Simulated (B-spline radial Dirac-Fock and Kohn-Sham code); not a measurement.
Elastic and transport cross sections of livermorium for electrons

Model: relativistic (Dirac) partial waves in the static field of the Dirac-Fock atom with Furness-McCarthy exchange, without polarisation or absorption potentials. Program: an atomic code on a B-spline grid. Below a few hundred eV the neglected polarisation potential matters, most of all at small angles. σ_tr1 and σ_tr2 weight the cross section with 1 − P₁ and 1 − P₂ of cos θ; "backward" is the share scattered beyond 90°.

```
energy (eV)  σ (a₀²)  σ_tr1 (a₀²)  σ_tr2 (a₀²)  σ/σ_tr1  backward (%)
         50     45.8         23.2         30.1     1.97            21
       54.5     47.2         20.7         29.8     2.28            17
       57.1     48.2         19.4         29.5     2.48            15
       59.8     49.2         18.3         29.1     2.69            14
       69.5     51.5         15.5         26.4     3.32            11
        100     34.1         14.2         12.4     2.39            19
        160     31.8         7.17         7.44     4.44           9.3
        163     31.8         6.96         7.25     4.57           9.0
        200     30.8         5.18         5.45     5.95           7.5
        262     27.7         4.03         4.41     6.88           6.5
        300     25.7         3.80         4.41     6.76           6.1
        304        ?            ?            ?        ?             ?
        500     18.6         3.65         5.02     5.10           6.3
        505     18.5         3.64         5.02     5.08           6.4
        634     16.3         3.52         4.73     4.64           8.4
        678     15.8         3.46         4.57     4.57           9.0
        771     14.9         3.31         4.21     4.50            10
        784     14.8         3.29         4.16     4.50            10
        879     14.1         3.12         3.80     4.51            11
```

Question: Fill in the row for 304 eV.

Answer: σ = 25.5 a₀², σ_tr1 = 3.79 a₀², σ_tr2 = 4.42 a₀², σ/σ_tr1 = 6.73, backward 6.0 %. The ratio σ/σ_tr1 is roughly the number of elastic collisions that randomise the direction.

Values without a named source are computed, but for edge energies of neutral atoms, which are taken from tables.
